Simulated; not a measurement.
Reactions of `[NH2][Zn][O][SiH3]`.

Isolated molecules relaxed with PBE0-D4/def2-TZVP; ΔE leaves out vibrations. CBS: MP2 limit from def2 TZ/QZ plus the TZ coupled-cluster correction, frozen cores. This one scheme is used for every species, atoms too. No spin–orbit coupling; open shells (•) take unrestricted orbitals. Spin–orbit coupling would lower the free atoms: a little for O, Si. For Br, Sc outer-core shells are correlated without core-valence functions, so the limit isn't a true one: a few kJ/mol of doubt a bond, and 10 to 20 or more in all where bonds break to atoms. Scalar relativity is left out up to krypton. One conformer a species, not always the lowest.

| reaction | CCSD(T)/CBS(def2) (kJ/mol) |
| --- | --- |
| `[NH2][Zn][O][SiH3]` + H₂O → `[OH][Zn][O][SiH3]` + NH₃ | -19 |
| `[NH2][Zn][O][SiH3]` + HCl → `[SiH3][O][Zn][Cl]` + NH₃ | ? |
| `[NH2][Zn][O][SiH3]` + `C=C(N)Br` → `C=C(Br)N[SiH3]` + `[NH2][Zn][OH]` | ? |
| `[NH2][Zn][O][SiH3]` + H₂O → `[NH2][Zn][OH]` + `O[SiH3]` | 27 |
| `[NH2][Zn][O][SiH3]` + `[OH][Sc]([F])[Cl]` → `[F][Sc]([Cl])[O][SiH3]` + `[NH2][Zn][OH]` | ? |
| `[NH2][Zn][O][SiH3]` + `CO[SiH](O)Cl` → `C[O][Zn][O][SiH3]` + `N[SiH](O)Cl` | 37 |
| `[NH2][Zn][O][SiH3]` + `OC1=CC1` → `[SiH3]OC1=CC1` + `[NH2][Zn][OH]` | 26 |
| `[NH2][Zn][O][SiH3]` + CH₃SH → `C[S][Zn][NH2]` + `O[SiH3]` | -20 |
| `[NH2][Zn][O][SiH3]` → 5 H• + N• + O• + Si• + Zn (atom) | 2762 |
| `[NH2][Zn][O][SiH3]` + `B[SiH2]Cl` → `[SiH3]B[SiH2]Cl` + `[NH2][Zn][OH]` | 117 |

(1) Fill in the missing values. (Estimate.)

Largest T1 diagnostic: 0.017, for Zn (atom).

Results:

(1) The calculation gave: `[NH2][Zn][O][SiH3]` + HCl → `[SiH3][O][Zn][Cl]` + NH₃: -116.3 kJ/mol; `[NH2][Zn][O][SiH3]` + `C=C(N)Br` → `C=C(Br)N[SiH3]` + `[NH2][Zn][OH]`: +57.9 kJ/mol; `[NH2][Zn][O][SiH3]` + `[OH][Sc]([F])[Cl]` → `[F][Sc]([Cl])[O][SiH3]` + `[NH2][Zn][OH]`: -1.6 kJ/mol.

Wall times of runs on species here (2 to 11 atoms): PBE0-D4/def2-TZVP relaxation (21 runs), 0.65 s to 3.3 min each on 2 to 4 threads, plus one NVIDIA H100 GPU for 3 of the runs; PBE0-D4/def2-TZVP vibrational analysis (18 runs), 0.8 s to 5.2 min each on 2 to 4 threads, plus one NVIDIA H100 GPU for 2 of the runs. They ran on various AMD EPYC, Arm Neoverse and Intel Xeon processors (where recorded). Some hosts and some GPUs were shared, so the times are rough. The program was a development build.
